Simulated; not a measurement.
`CC[O][In]([CH3])[Cl]` + `O[SiH2][SeH]` → `C[Se][SiH2]O` + `CC[O][InH][Cl]`  (substitution at a C–In bond)

Computed with an electronic-structure code on PBE0-D4/def2-TZVP structures; ΔE is electronic, products minus reactants. CBS: MP2 limit from def2 TZ/QZ plus the TZ coupled-cluster correction, frozen cores. Functionals use def2-TZVPP. B3LYP here is the variant with VWN-RPA as its local correlation; programs differ in this. Elements past krypton have def2 core potentials. For In, Se outer-core shells are correlated without core-valence functions, which leaves a few kJ/mol of doubt a bond. Scalar relativity is left out up to krypton. Each species was taken in one conformer, which may not be the lowest.

`CC[O][In]([CH3])[Cl]`:

Cartesian coordinates in Å:
```
C 0.041 -2.360 0.352
C 0.157 -1.564 -0.931
O 0.714 -0.288 -0.716
In -0.331 1.235 -0.025
C 0.413 3.153 0.491
Cl -2.601 0.659 0.095
H 1.013 -2.432 0.845
H -0.321 -3.372 0.151
H -0.666 -1.884 1.039
H -0.830 -1.500 -1.410
H 0.819 -2.088 -1.632
H 0.155 3.365 1.528
H 1.493 3.177 0.363
H -0.056 3.898 -0.151
```

`O[SiH2][SeH]`:

Z-matrix (Å, degrees):
```
Si
Se 1 2.282
O 1 1.641 2 113.4
H 1 1.477 2 107.8 3 116.2
H 1 1.484 2 106.6 3 -123.6
H 2 1.468 1 92.5 3 97.5
H 3 0.959 1 117.7 2 -46.2
```

`C[Se][SiH2]O`:

```xyz
10

C    -0.818   -0.668    1.450
Se    0.682    0.591    1.390
Si    0.700    0.863   -0.845
O     1.024   -0.570   -1.594
H    -0.575   -1.557    0.872
H    -1.722   -0.195    1.071
H    -0.956   -0.935    2.495
H     1.752    1.876   -1.107
H    -0.621    1.349   -1.334
H     0.533   -0.755   -2.397
```

`CC[O][InH][Cl]`:

Z-matrix (Å, degrees):
```
C
C 1 1.513
H 1 1.095 2 110.7
H 1 1.092 2 110.5 3 -120.3
H 1 1.094 2 110.8 3 119.4
O 2 1.410 1 112.1 3 65.1
H 2 1.097 1 109.8 3 -176.5
H 2 1.098 1 109.5 3 -59.3
In 6 1.965 2 122.7 1 -80.6
Cl 9 2.334 6 110.4 2 -6.9
H 9 1.689 6 126.1 2 174.8
```

Q: Is it downhill or uphill in electronic energy at CCSD(T)/CBS, and by how much? (An estimate is asked.)

A: the program gave: Uphill: ΔE = +46.0 kJ/mol.

Q: What do these levels give: PBE-D4, ωB97M-V, PBE, B3LYP, CCSD(T)/def2-TZVPP, HF/def2-QZVPP? (Best estimate.)

A: Computed: PBE-D4 40.3, ωB97M-V 41.2, PBE 42.6, B3LYP 43.9, CCSD(T)/def2-TZVPP 44.4, HF/def2-QZVPP 38.4 kJ/mol.

Largest T1 diagnostic among the species: 0.015.

The D4 term adds −3.8 kJ/mol with B3LYP and −1.9 kJ/mol with PBE0; it sums over pairs of atoms, weighted by their polarisabilities, and B3LYP, whose exchange is more repulsive, gets the larger term. In def2-TZVPP, CCSD(T) changes the Hartree–Fock value by +6.0 kJ/mol (the triples alone add +0.2 kJ/mol) and MP2 changes it by +9.2 kJ/mol.

Wall times of runs on species here (7 to 14 atoms): PBE-D4/def2-TZVPP single point (4 runs), 2 to 2.6 s each on 2 to 4 threads, plus one NVIDIA H100 GPU for one of the runs; B97M-V/def2-TZVPP single point (2 runs), 6.5 to 9.5 s each on 2 to 4 threads; PBE0-D4/def2-TZVP relaxation (4 runs), 23 to 55 s each on 2 to 4 threads, plus one NVIDIA H100 GPU for one of the runs; PBE0-D4/def2-TZVP vibrational analysis (2 runs), 97 s to 2.2 min each on 2 to 4 threads. They ran on various AMD EPYC, Arm Neoverse and Intel Xeon processors. The hosts and some GPUs were shared, and the program was a development build.
